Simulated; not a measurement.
`N=C(N)[Se][SiH3]` + `CCCF` → `FC[Se][SiH3]` + `CCC(=N)N`  (formal exchange of groups at the Se–C bond)

Computed with an electronic-structure code on PBE0-D4/def2-TZVP structures; ΔE is electronic, products minus reactants. CCSD(T)/CBS is the MP2 limit (def2-TZVPP, def2-QZVPP) plus CCSD(T) − MP2 in def2-TZVPP, frozen cores. DFT in def2-TZVPP. B3LYP here is the variant with VWN-RPA as its local correlation; programs differ in this. For Se outer-core shells are correlated without core-valence functions, which leaves a few kJ/mol of doubt a bond. Scalar relativity is left out up to krypton. Each species was taken in one conformer, which may not be the lowest.

`N=C(N)[Se][SiH3]`:

Cartesian coordinates in Å:
```
N -0.567 0.521 1.510
C -1.014 0.331 0.345
N -2.284 -0.094 0.112
Se -0.080 0.678 -1.349
Si 1.895 -0.226 -0.672
H 0.348 0.954 1.525
H -2.477 -0.583 -0.743
H -2.807 -0.366 0.930
H 2.450 0.517 0.489
H 2.802 -0.078 -1.836
H 1.734 -1.655 -0.312
```

`CCCF`:

```xyz
11

C     0.288    0.877    0.898
C    -0.240    0.375   -0.435
C    -0.066   -1.111   -0.619
F    -0.786   -1.804    0.343
H    -0.220    0.383    1.728
H     0.135    1.953    1.002
H     1.359    0.680    0.996
H    -1.302    0.618   -0.540
H     0.278    0.871   -1.263
H     0.984   -1.404   -0.513
H    -0.429   -1.438   -1.598
```

`FC[Se][SiH3]`:

Z-matrix (Å, degrees):
```
C
Se 1 1.951
F 1 1.369 2 112.6
H 1 1.091 2 106.1 3 -119.2
H 1 1.090 2 109.5 3 121.1
Si 2 2.278 1 96.6 3 -73.3
H 6 1.486 2 108.8 1 -46.5
H 6 1.483 2 112.3 1 74.5
H 6 1.483 2 106.0 1 -165.6
```

`CCC(=N)N`:

Cartesian coordinates in Å:
```
C -0.885 -0.368 1.262
C -0.731 0.349 -0.075
C 0.688 0.325 -0.586
N 1.498 1.307 -0.594
N 1.120 -0.908 -1.002
H -1.918 -0.320 1.611
H -0.601 -1.419 1.185
H -0.248 0.092 2.021
H -1.042 1.392 0.018
H -1.392 -0.111 -0.819
H 1.057 2.133 -0.202
H 2.014 -0.914 -1.466
H 0.440 -1.559 -1.352
```

| level | ΔE (kJ/mol) |
| --- | --- |
| PBE-D4 | 18.7 |
| r2SCAN-D4 | 18.8 |
| B3LYP-D4 | 16.3 |
| SCS-MP2/def2-TZVPP | 15.4 |
| CCSD/def2-TZVPP | 11.4 |
| MP2/def2-QZVPP | 17.6 |
| SCS-MP2/def2-QZVPP | 14.9 |
| CCSD/CBS(def2) | 10.8 |

Task: What does CCSD(T)/CBS give? (Estimate.)

Result: Computed: +13.5 kJ/mol. The listed levels differ from it by 5.2, 5.3, 2.8, 1.9, -2.1, 4.1, 1.4, -2.7 kJ/mol.

Largest T1 diagnostic among the species: 0.013.

In def2-TZVPP, CCSD(T) changes the Hartree–Fock value by +9.1 kJ/mol (the triples alone add +2.7 kJ/mol) and MP2 changes it by +13.1 kJ/mol. From PBE to PBE0 (25 % exact exchange), in def2-TZVPP and without D4, ΔE moves by −3.0 kJ/mol.

CCSD(T)/CBS has its own doubt, a few kJ/mol and more with outer-core shells, so smaller differences from it don't rank the levels.

Wall-clock times of runs on species here (9 to 13 atoms): PBE-D4/def2-TZVPP single point (4 runs), 1.7 to 11 s each; PBE0-D4/def2-TZVPP single point (4 runs), 1.7 to 14 s each; B3LYP-D4/def2-TZVPP single point (4 runs), 2.3 to 19 s each; MP2/def2-QZVPP single point (4 runs), 13 to 68 s each; PBE0-D4/def2-TZVP vibrational analysis, 71 s; CCSD(T)/def2-TZVPP single point (4 runs), 36 s to 7 min each. They ran on 4 threads of various AMD EPYC and Intel Xeon processors. The hosts were shared, so the times are rough. The program was a development build.
